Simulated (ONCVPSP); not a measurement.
**Configuration tests for Am (ONCV)**

americium (Am), optimised norm-conserving Vanderbilt (ONCV), made with ONCVPSP 4.0.1 (PW91, scalar-relativistic). Core [Xe] 4f14 5d10 5f6, reference 6s2 6p6 6d1 7s1 7p1. Waves: 6s+7s: rc 2.20 bohr, ncon 4, nbas 9, qcut 4.7 1/bohr, 2 projectors; 6p+7p: rc 2.40 bohr, ncon 4, nbas 8, qcut 6.1 1/bohr, 2 projectors; 6d: rc 2.20 bohr, ncon 4, nbas 9, qcut 4.7 1/bohr, local. Local part: the d channel. Core correction: polynomial model core, fcfact 0.18.

Energies are relative to the spin-unpolarised reference configuration 6s2 6p6 6d1 7s1 7p1; without spin polarisation the order of configurations can differ from experiment.

```csv
valence configuration,charge,ΔE all-electron (eV),error AE − PS (meV)
6s2 6p6 6d1 7s1 7p0,+1,3.599,-4.1
6s2 6p6 6d1 7s0 7p0,+2,16.277,-45
6s2 6p6 6d1 7s1.5 7p0,+0.5,-0.604,-0.8
```

Task: What are ΔE and the potential's error for 6s2 6p6 6d1 7s2 7p0?

Result: ΔE = -3.483 eV all-electron; the error (AE − PS) is -2.7 meV.

Run time: the ONCVPSP run behind this took 6.9 s of wall time on one thread (processor not recorded).
